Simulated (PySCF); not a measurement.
Stepwise substitution at one centre (Sn OCH3-C2H5). Gas-phase values, no solvent. One relaxed conformer stands for each flexible species; it need not be the lowest. Strings in code marks are SMILES.

Computed with PBE0-D4/def2-TZVP // PBE0-D4/def2-SVP run with PySCF 2.14.0. All candidates: neutral, multiplicity 1. Excitations are Tamm–Dancoff values on a coarser integration grid. The basis has no diffuse functions, so Rydberg states are missing or too high.

```yaml
S1 excitation (TDA): 5.37 eV
HOMO–LUMO gap: 6.69 eV
brightest of the four lowest singlets (TDA): 6.08 eV
```

Task: Identify which member has these values.
A) `C[O][Sn]([O]C)([O]C)[O]C`
B) `C[CH2][Sn]([O]C)([O]C)[O]C`
C) `C[CH2][Sn]([CH2]C)([O]C)[O]C`
D) `C[CH2][Sn]([CH2]C)([CH2]C)[CH2]C`

Result: B, `C[CH2][Sn]([O]C)([O]C)[O]C`. The others give `C[CH2][Sn]([CH2]C)([CH2]C)[CH2]C`: 6.59 eV, 7.63 eV, 6.59 eV; `C[O][Sn]([O]C)([O]C)[O]C`: 4.80 eV, 6.30 eV, 5.08 eV; `C[CH2][Sn]([CH2]C)([O]C)[O]C`: 5.84 eV, 7.08 eV, 6.38 eV
